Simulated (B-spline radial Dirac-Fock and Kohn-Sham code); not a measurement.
Auger parameter of radium: the M5 level and its strongest M5-NN line

The computed values come from a radial atomic solver: ΔSCF Dirac-Fock with Breit, self-energy and vacuum polarisation, finite nucleus, configuration average. The modified Auger parameter α′ is the binding energy plus the kinetic energy of the Auger electron; it does not depend on the energy zero. For free ions it tends to fall with charge, since less charge screens the final holes.

```csv
species,configuration,binding 3d5/2 (eV),Auger line,kinetic (eV),α′ (eV)
Ra,[Rn] 7s2,3115.5,N6N7 J=6,2493.7,5609.3
Ra⁺,[Rn] 7s1,3121.7,N6N7 J=6,2486.5,5608.1
Ra⁺,[Rn] 7p1,3122.9,N6N7 J=6,2485.3,5608.2
Ra²⁺,[Xe] 4f14 5d10 6s2 6p6,3128.7,N6N7 J=6,2478.5,5607.2
Ra²⁺ (Watson 2.2 Å),[Xe] 4f14 5d10 6s2 6p6,3115.7,N6N7 J=6,2491.5,5607.2
Ra³⁺,[Xe] 4f14 5d10 6s2 6p5,3141.6,N6N7 J=6,2464.8,5606.3
Ra⁴⁺,[Xe] 4f14 5d10 6s2 6p4,3155.2,N6N7 J=6,2450.4,5605.6
Ra⁵⁺,[Xe] 4f14 5d10 6s2 6p3,3169.6,N6N7 J=6,2435.4,5605.0
Ra⁶⁺,[Xe] 4f14 5d10 6s2 6p2,3184.6,N6N7 J=6,2419.9,5604.5
Ra⁷⁺,[Xe] 4f14 5d10 6s2 6p1,3200.3,N6N7 J=6,2403.7,5604.0
```

Cost: 5 of the runs behind this needed 47 s to 1.7 min of wall time each (median 69 s), on one thread of various Arm Neoverse and Intel Xeon processors. The hosts were shared with other jobs, which can slow a run.
